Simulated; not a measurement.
Results of a calculation; reference values are marked as such.
All-electron atom: Tm IV in [Xe] 4f12. Code: a radial shooting solver on a logarithmic mesh with Libxc functionals. Model: Dirac Kohn-Sham, PBE, spin-unpolarised, spherical densities, finite nucleus; open shells fill j = l - 1/2 first; Fermi nuclear charge, rms radius 5.2256 fm.

Radial electron density D(r) = 4 pi r^2 rho(r):

r (bohr)  D(r) (e/bohr)
0.002345          20.87
0.003128          30.81
0.004171          43.88
0.005608          60.06
0.00748           76.49
0.009977          89.93
0.01341           96.00
0.01789           92.67
0.02405           85.68
0.03208           88.00
0.04279           105.6
0.05753           123.2
0.07673           115.7
0.1023            96.37
0.1376            102.4
0.1835            110.4
0.2467            76.23
0.3291            52.15
0.4389            61.83
0.5901            50.97
0.787             26.87
1.058             15.33
1.411             9.177
1.882             3.473
2.531            0.6421
3.375           0.05505
4.502          0.001707

D(r) has 4 maxima, at r = 0.0138, 0.0618, 0.171, 0.464 bohr, and minima at 0.0267, 0.112, 0.329 bohr, inside which lie 2.01, 11.13, 29.61 electrons.

Cost: the run behind this took 0.18 s on one thread (processor not recorded).
